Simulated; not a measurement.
Reactions of F₃GaH₂OSi (`[OH][GaH][Si](F)(F)F`).

Calculated with an electronic-structure code (gas phase, PBE0-D4/def2-TZVP geometries, no zero-point term in ΔE). CCSD(T)/CBS adds triple-zeta CCSD(T) − MP2 to the extrapolated MP2 energy (def2 sets, frozen cores). This one scheme is used for every species. DFT in def2-TZVPP. B3LYP here is the variant with VWN-RPA as its local correlation; programs differ in this. def2 core potentials past Kr. For Ga, In outer-core shells are correlated without core-valence functions, which leaves a few kJ/mol of doubt a bond. Scalar relativity is left out up to krypton. One conformer a species, not always the lowest.

```tsv
reaction	ωB97M-V (kcal/mol)	LDA (SPW92) (kcal/mol)	B3LYP-D4 (kcal/mol)	PBE0-D4 (kcal/mol)	CCSD(T)/CBS(def2) (kcal/mol)
`[OH][GaH][Si](F)(F)F` + H–F → `[OH][GaH][F]` + `F[SiH](F)F`	-21.1	-16.6	-20.0	-17.7	-20.4
`[OH][GaH][Si](F)(F)F` + `[NH2][InH2]` → `[OH][GaH][NH][InH2]` + `F[SiH](F)F`	-11.3	-8.5	-10.4	-9.4	-14.8
`[OH][GaH][Si](F)(F)F` + `N=C=O` → `O=C=N[Si](F)(F)F` + `[OH][GaH2]`	-22.4	-18.9	-21.1	-19.9	-22.3
`[OH][GaH][Si](F)(F)F` + H₂O → `[OH][GaH][OH]` + `F[SiH](F)F`	-14.4	-11.6	-13.3	-11.5	-15.0
```

Largest T1 diagnostic: 0.018, for `N=C=O`.

Wall times of runs on species here (2 to 9 atoms): PBE0-D4/def2-TZVPP single point (11 runs), 0.15 to 9 s each; PBE0-D4/def2-TZVP vibrational analysis (11 runs), 0.8 s to 5.5 min each. They ran on 2 to 4 threads of Arm Neoverse V1 (where recorded). Some hosts were shared, so the times are rough. The program was a development build.
